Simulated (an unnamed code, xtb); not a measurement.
GFN1-xTB against CCSD(T) for B(O)H, multiplicity 1. Each level is taken at its own relaxed geometries (xtb for GFN1-xTB, GFN2-xTB; the unnamed code for the rest; where no basis is named, def2-TZVP; correlated levels with the program's default frozen cores; DFT functionals carry a dispersion term only where D3 is named; B3LYP without a tag has the VWN-RPA local term).

The structure compared is the lowest at CCSD(T) among those that both levels reach and that pass the checks made (modes over 15 cm⁻¹, clear bonding, no singlet with degenerate open orbitals and, where defined, T1 under 0.022 for singlets or 0.03 for open shells and <S²> within 0.1 of the pure value). Its geometry at GFN1-xTB:

```xyz
3

B      0.0003    -0.0093     0.0073
O     -0.0310     0.9275    -0.7227
H      0.0307    -0.9182     0.7154
```
Charge 0, spin multiplicity 1.

| quantity | GFN1-xTB | GFN2-xTB | B3LYP/6-31G* | HF/STO-3G | HF | MP2/6-31G* | MP2 | CCSD(T) |
|---|---|---|---|---|---|---|---|---|
| mean B–H bond (Å) | 1.153 | 1.145 | 1.173 | 1.142 | 1.166 | 1.171 | 1.170 | ___ |
| mean O–B bond (Å) | 1.188 | 1.185 | 1.205 | 1.176 | 1.181 | 1.218 | 1.213 | ___ |
| highest mode (cm⁻¹) | 2821 | 2895 | 2934 | 3471 | 2994 | 2981 | 2928 | ___ |
| harmonic zero-point energy (kcal/mol) | 8.91 | 9.02 | 9.09 | 10.76 | 9.61 | 9.09 | 8.97 | ___ |

Problem. Estimate the withheld CCSD(T) values from the levels shown.

Solution. 
- mean B–H bond (Å), CCSD(T): 1.173
- mean O–B bond (Å), CCSD(T): 1.209
- highest mode (cm⁻¹), CCSD(T): 2888
- harmonic zero-point energy (kcal/mol), CCSD(T): 8.93

GFN1-xTB − CCSD(T): mean B–H bond (Å) -0.021; mean O–B bond (Å) -0.021; highest mode (cm⁻¹) -67; harmonic zero-point energy (kcal/mol) -0.03.

The ab initio and DFT runs are restricted. Only some starts were tried; other isomers or loose complexes may lie lower. Modes are matched by rank, not by symmetry. 

CCSD(T) is a level with limits of its own, so these are differences from it and not errors. Differences are taken before rounding.
Bonds are judged by distance (1.2 times the sum of covalent radii, 1.32 for bridging hydrogen, 1.5 where pieces are held stiffly; atoms across a flat four-ring of two O, N, S or halogen bridges, and doubly bridged s-block atoms, are not joined).
